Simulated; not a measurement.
Relaxation of TiCl4 (intended: SMILES [Cl][Ti]([Cl])([Cl])[Cl]; every atom displaced at random, sigma 0.20 A). Method: PBE0/def2-TZVP, restricted.

Input:
```yaml
crystal:
  periodic: [false, false, false]
  atoms:
    - { symbol: Ti, position_ang: [0.0053, 0.1011, -0.2264] }
    - { symbol: Cl, position_ang: [1.6499, -0.5918, -1.121] }
    - { symbol: Cl, position_ang: [0.5916, 0.4015, 1.8615] }
    - { symbol: Cl, position_ang: [-0.9216, 1.4813, -0.7035] }
    - { symbol: Cl, position_ang: [-1.3251, -1.3921, 0.1894] }
basis:
  gaussian: { orbitals: def2-TZVP }
hamiltonian:
  xc: pbe0
magnetization:
  spin_polarized: false
relax:
  f_tol: 0.004
  max_steps: 150
  escape_saddle: false
```

Output:

```
[...]
integrals: 0.18 GiB planned
1538 factors; their error is unknown
mean field: 1.51 GiB planned
mean field evaluation 1: about -73185.0821 eV, gradient 4.1e1 eV
mean field evaluation 2: about -73174.4178 eV, gradient 8.0e1 eV
mean field evaluation 4: about -73188.4496 eV, gradient 3.5e0 eV
mean field evaluation 8: about -73188.7469 eV, gradient 1.8e-1 eV
mean field evaluation 16: about -73188.7470 eV, gradient 2.1e-5 eV
mean field -73188.74696878 eV, -2689.6368419884 hartree, gradient 2.1e-5 eV, S^2 0.000000; 0 other end points of the search recorded, 0 dependent functions left out
the calculation of the forces begins
reference -73188.74700152 eV, -2689.6368431914 hartree; 45, 45 occupied and 148, 148 virtual orbitals, 1538 factors
relax step   1: F+E_penalty+E_count = -73188.74696878 eV  Δ(F+E_penalty+E_count) = +0.000e0 eV  max|allowed force component| = 1.647e1 eV/Å  Δτ_max = 0.0000 Å  (29 SCF iters, accepted)
these checks for a lower state are left out or cut short: starts, cluster_reference, orbital_swaps, neighbouring_geometries, increment
integrals: 0.18 GiB planned
1538 factors; their error is unknown
mean field: 1.49 GiB planned
mean field -73192.48686659 eV, -2689.7742806977 hartree, gradient 1.3e-5 eV, S^2 0.000000; 0 other end points of the search recorded, 0 dependent functions left out
the calculation of the forces begins
reference -73192.48690112 eV, -2689.7742819665 hartree; 45, 45 occupied and 148, 148 virtual orbitals, 1538 factors
relax step   2: F+E_penalty+E_count = -73192.48686659 eV  Δ(F+E_penalty+E_count) = -3.740e0 eV  max|allowed force component| = 2.975e0 eV/Å  Δτ_max = 0.1909 Å  (38 SCF iters, accepted)
these checks for a lower state are left out or cut short: starts, cluster_reference, orbital_swaps, neighbouring_geometries, increment
integrals: 0.17 GiB planned
1538 factors; their error is unknown
mean field: 1.48 GiB planned
mean field evaluation 32: about -73192.9239 eV, gradient 1.1e-5 eV
mean field -73192.92391756 eV, -2689.7903420247 hartree, gradient 1.1e-5 eV, S^2 0.000000; 0 other end points of the search recorded, 0 dependent functions left out
the calculation of the forces begins
reference -73192.92395319 eV, -2689.7903433339 hartree; 45, 45 occupied and 148, 148 virtual orbitals, 1538 factors
relax step   3: F+E_penalty+E_count = -73192.92391756 eV  Δ(F+E_penalty+E_count) = -4.371e-1 eV  max|allowed force component| = 1.960e-1 eV/Å  Δτ_max = 0.1787 Å  (37 SCF iters, accepted)
these checks for a lower state are left out or cut short: starts, cluster_reference, orbital_swaps, neighbouring_geometries, increment
integrals: 0.18 GiB planned
1538 factors; their error is unknown
mean field: 1.48 GiB planned
mean field -73192.92765825 eV, -2689.7904794925 hartree, gradient 6.0e-5 eV, S^2 0.000000; 0 other end points of the search recorded, 0 dependent functions left out
the calculation of the forces begins
reference -73192.92769369 eV, -2689.7904807947 hartree; 45, 45 occupied and 148, 148 virtual orbitals, 1538 factors
relax step   4: F+E_penalty+E_count = -73192.92765825 eV  Δ(F+E_penalty+E_count) = -3.741e-3 eV  max|allowed force component| = 8.423e-2 eV/Å  Δτ_max = 0.0181 Å  (29 SCF iters, accepted)
these checks for a lower state are left out or cut short: starts, cluster_reference, orbital_swaps, neighbouring_geometries, increment
integrals: 0.18 GiB planned
1538 factors; their error is unknown
mean field: 1.48 GiB planned
mean field -73192.92849972 eV, -2689.7905104160 hartree, gradient 5.8e-5 eV, S^2 0.000000; 0 other end points of the search recorded, 0 dependent functions left out
the calculation of the forces begins
reference -73192.92853521 eV, -2689.7905117203 hartree; 45, 45 occupied and 148, 148 virtual orbitals, 1538 factors
relax step   5: F+E_penalty+E_count = -73192.92849972 eV  Δ(F+E_penalty+E_count) = -8.415e-4 eV  max|allowed force component| = 1.244e-3 eV/Å  Δτ_max = 0.0056 Å  (29 SCF iters, accepted)
integrals: 0.18 GiB planned
1538 factors; their error is unknown
mean field: 1.48 GiB planned
mean field -73192.92849972 eV, -2689.7905104160 hartree, gradient 5.8e-5 eV, S^2 0.000000; 1 other end points of the search recorded, 0 dependent functions left out
the calculation of the forces begins
reference -73192.92853521 eV, -2689.7905117203 hartree; 45, 45 occupied and 148, 148 virtual orbitals, 1538 factors
Total energy: -73192.92853521 eV, -2689.7905117203 hartree
Atom 0 at    -0.000009     0.000022     0.000030 Å, force     0.000485    -0.000896     0.000297 eV/Å
Atom 1 at     1.678704    -0.597239    -1.226678 Å, force     0.000463    -0.000205    -0.000351 eV/Å
Atom 2 at     0.698130     0.491241     1.987727 Å, force     0.000049     0.000185     0.000465 eV/Å
Atom 3 at    -0.954296     1.731622    -0.877624 Å, force    -0.000687     0.001244    -0.000482 eV/Å
Atom 4 at    -1.422429    -1.625645     0.116545 Å, force    -0.000310    -0.000327     0.000071 eV/Å
Dipole moment:    -0.000041     0.000069    -0.000010 e Å
```

Vibrations at the relaxed geometry, end of the output:

```
1538 factors; their error is unknown
mean field: 1.48 GiB planned
mean field evaluation 192: about -73192.9285 eV, gradient 9.6e-5 eV
mean field -73192.92848141 eV, -2689.7905097431 hartree, gradient 1.3e-6 eV, S^2 0.000000; 0 other end points of the search recorded, 0 dependent functions left out
the calculation of the forces begins
reference -73192.92851667 eV, -2689.7905110388 hartree; 45, 45 occupied and 148, 148 virtual orbitals, 1538 factors
Total energy: -73192.92851981 eV, -2689.7905111544 hartree
Atom 0 at    -0.000009     0.000022     0.000030 Å, force     0.000489    -0.000865     0.000169 eV/Å
Atom 1 at     1.678704    -0.597239    -1.226678 Å, force     0.000557    -0.000239    -0.000389 eV/Å
Atom 2 at     0.698130     0.491241     1.987727 Å, force     0.000126     0.000225     0.000651 eV/Å
Atom 3 at    -0.954296     1.731622    -0.877624 Å, force    -0.000748     0.001318    -0.000512 eV/Å
Atom 4 at    -1.422429    -1.625645     0.116545 Å, force    -0.000424    -0.000439     0.000081 eV/Å
Dipole moment:    -0.000041     0.000069    -0.000010 e Å
Vibrations: 113.50 113.51 134.80 134.80 134.81 393.92 509.66 509.66 509.71 cm⁻¹, zero-point energy 0.158351 eV
```

Outcome: the intended bonds are there; minimum. Bonds are judged by distance (1.2 times the sum of covalent radii, 1.32 for bridging hydrogen, 1.5 where pieces are held stiffly; atoms across a flat four-ring of two O, N, S or halogen bridges, and doubly bridged s-block atoms, are not joined).
